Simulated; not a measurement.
Species: Mt6+. Configuration: [Rn] 5f14 6d(3/2: 3, 5/2: 0) (not the ground configuration). Calculated with a radial shooting solver on a logarithmic mesh with Libxc functionals: Dirac Kohn-Sham, relativistic LDA (MacDonald-Vosko exchange, VWN5 correlation), spin-unpolarised, spherical densities, finite nucleus; Fermi nuclear charge, rms radius 6.02 fm (estimated from 0.836 A^(1/3) + 0.57 fm).

Unscreened Slater integrals over Kohn-Sham orbitals (hartree). Large and small components are both included. Empty in this configuration: 6d5/2.

integral            value
F0(6d3/2,6d3/2)   0.57452
F2(6d3/2,6d3/2)   0.31461
F0(6d3/2,6p3/2)   0.62592
F2(6d3/2,6p3/2)   0.33127
G1(6d3/2,6p3/2)   0.40277
G3(6d3/2,6p3/2)   0.25548
F0(6d3/2,5f7/2)   0.69848
F2(6d3/2,5f7/2)   0.23430
G3(6d3/2,5f7/2)  0.081791
G5(6d3/2,5f7/2)  0.065408
F0(6d3/2,5f5/2)   0.70091
F2(6d3/2,5f5/2)   0.22940
G1(6d3/2,5f5/2)  0.086525
G3(6d3/2,5f5/2)  0.076964
F0(6d3/2,6d5/2)   0.56190
F2(6d3/2,6d5/2)   0.30736
G2(6d3/2,6d5/2)   0.30601
G4(6d3/2,6d5/2)   0.20900
F0(6p3/2,6p3/2)   0.70071
F2(6p3/2,6p3/2)   0.38667
F0(6p3/2,5f7/2)   0.82110
F2(6p3/2,5f7/2)   0.32895
G2(6p3/2,5f7/2)   0.15613
G4(6p3/2,5f7/2)   0.12515
F0(6p3/2,5f5/2)   0.82508
F2(6p3/2,5f5/2)   0.32382
G2(6p3/2,5f5/2)   0.14669
G4(6p3/2,5f5/2)   0.11881
F0(6p3/2,6d5/2)   0.60835
F2(6p3/2,6d5/2)   0.31566
G1(6p3/2,6d5/2)   0.36945
G3(6p3/2,6d5/2)   0.23502
F0(5f7/2,5f7/2)    1.1564
F2(5f7/2,5f7/2)   0.58778
F4(5f7/2,5f7/2)   0.39087
F6(5f7/2,5f7/2)   0.29003
F0(5f7/2,5f5/2)    1.1699
F2(5f7/2,5f5/2)   0.59428
F4(5f7/2,5f5/2)   0.39523
G2(5f7/2,5f5/2)   0.59263
G4(5f7/2,5f5/2)   0.39432
G6(5f7/2,5f5/2)   0.29266
F0(5f7/2,6d5/2)   0.67273
F2(5f7/2,6d5/2)   0.21552
F4(5f7/2,6d5/2)   0.11066
G1(5f7/2,6d5/2)  0.077763
G3(5f7/2,6d5/2)  0.070292
G5(5f7/2,6d5/2)  0.056831
F0(5f5/2,5f5/2)    1.1840
F2(5f5/2,5f5/2)   0.60157
F4(5f5/2,5f5/2)   0.40029
F0(5f5/2,6d5/2)   0.67493
F2(5f5/2,6d5/2)   0.21086
F4(5f5/2,6d5/2)   0.10692
G1(5f5/2,6d5/2)  0.071770
G3(5f5/2,6d5/2)  0.066135
G5(5f5/2,6d5/2)  0.053801
F0(6d5/2,6d5/2)   0.55038
F2(6d5/2,6d5/2)   0.30207
F4(6d5/2,6d5/2)   0.20630

Cost: the run behind this needed 0.16 s on one thread (processor not recorded).
